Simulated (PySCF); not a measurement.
Al(H)3(SH2) (AlH5S), SMILES S.[AlH3] (of its parts, which are bonded in the computed structure), neutral, multiplicity 1.

The structure is a stationary point at PBE0-D3(BJ)/def2-TZVP.

Level of theory: TDDFT-LC-ωPBE/def2-SVPD (PySCF).

Vertical excitations. Isolated molecule, no solvent. State labels are in the subgroup Cs.

Task: List the lowest excited states. (Estimate from the structure and the level; the computed values follow.)

Result: 
```csv
state,symmetry,energy (eV),λ (nm),f,main pairs
S1,A',6.84,181,0.002,"HOMO→LUMO 43 %, HOMO→LUMO+1 26 %, HOMO→LUMO+4 16 %, HOMO→LUMO+7 8 %"
S2,A",6.92,179,0.003,"HOMO−1→LUMO 31 %, HOMO−1→LUMO+1 23 %, HOMO−2→LUMO+2 15 %, HOMO−1→LUMO+4 15 %"
S3,A",7.09,175,0.001,HOMO−2→LUMO+2 67 %
S4,A',7.68,161,0.046,"HOMO−2→LUMO 34 %, HOMO→LUMO+1 30 %, HOMO→LUMO 22 %"
S5,A",7.83,158,0.002,HOMO→LUMO+2 74 %
S6,A',7.90,157,0.105,"HOMO−2→LUMO 46 %, HOMO→LUMO+1 21 %, HOMO→LUMO 14 %, HOMO−1→LUMO+2 7 %"
S7,A",7.92,156,0.102,"HOMO−1→LUMO+1 54 %, HOMO−1→LUMO 32 %"
S8,A',8.02,155,0.089,HOMO−1→LUMO+2 87 %
S9,A",8.23,151,0.000,"HOMO−1→LUMO+6 39 %, HOMO→LUMO+8 29 %, HOMO→LUMO+2 17 %"
S10,A',8.94,139,0.036,"HOMO→LUMO+6 54 %, HOMO→LUMO+4 12 %, HOMO−1→LUMO+8 8 %"
T1,A',6.24,199,0,"HOMO→LUMO 31 %, HOMO→LUMO+1 28 %, HOMO→LUMO+4 17 %, HOMO→LUMO+7 13 %"
T2,A",6.31,196,0,"HOMO−1→LUMO 29 %, HOMO−1→LUMO+1 26 %, HOMO−1→LUMO+4 18 %, HOMO−1→LUMO+7 8 %"
T3,A",6.49,191,0,HOMO−2→LUMO+2 75 %
T4,A',7.12,174,0,HOMO−2→LUMO 60 %
```
Triplets are in the Tamm–Dancoff approximation, which puts them higher than full response would, so one can lie above its singlet here.
